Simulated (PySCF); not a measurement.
C$_{2}$H$_{8}$GaN, singlet, at a GFN2-xTB geometry (such geometries of metal compounds can be far from the true shape); HF/def2-SV(P) (PySCF).

A correct input:

Input for PySCF:
```python
from pyscf import gto, scf

mol = gto.M(
    atom='''
Ga
C  1 2.033417
H  2 1.092736 1 110.399014
H  2 1.092097 3 108.407196 1 122.590269
H  2 1.092895 4 108.133259 3 -116.425030
C  1 2.032350 2 128.193424 4 7.613251
H  6 1.092862 1 110.917686 2 -65.822523
H  6 1.092259 7 108.344041 1 121.362411
H  6 1.092715 8 108.517970 7 -116.304090
N  1 1.825643 6 116.267560 8 -6.010967
H  10 1.012123 1 126.022803 6 1.013724
H  10 1.012398 11 108.519260 1 -179.631569
''',
    basis='def2-sv(p)',
    verbose=4,
)

mf = scf.RHF(mol)
mf.kernel()
```

It converges to -2057.73785 Eh.

Edit:
```diff
     basis='def2-sv(p)',
+    max_memory=4,
 )
```

Problem. What happens when this is run?

Solution. max_memory was typed in GB, but PySCF reads MB. The program accepts it and gives the same energy as the correct input, -2057.73785 Eh, but the run is several times slower (roughly 16 s of CPU time against 2 s, on shared cores).

Edit:
```diff
 H  2 1.092736 1 110.399014
-H  2 1.092097 3 108.407196 1 122.590269
+H  12 1.092097 3 108.407196 1 122.590269
 H  2 1.092895 4 108.133259 3 -116.425030
```

Problem. Predict the outcome of the edited job.

Solution. Row 4 of the Z-matrix refers to an atom that comes later. The program stops before any SCF cycle: `IndexError: list index out of range`.

Edit:
```diff
 H  2 1.092736 1 110.399014
-H  2 1.092097 3 108.407196 1 122.590269
+H  2 1.092097 2 108.407196 1 122.590269
 H  2 1.092895 4 108.133259 3 -116.425030
```

Problem. What happens when this is run?

Solution. Row 4 names one atom for both the bond and the angle. The program stops before any SCF cycle: `numpy.linalg.LinAlgError: A singular matrix detected: slice(s) [0] are singular.`.

Edit:
```diff
 mf = scf.RHF(mol)
-mf.kernel()
+mf.kernel
+print('E =', mf.e_tot)
```

Problem. What happens when this is run?

Solution. mf.kernel was named but not called. No SCF is run; the script ends without an error and prints an energy of 0.
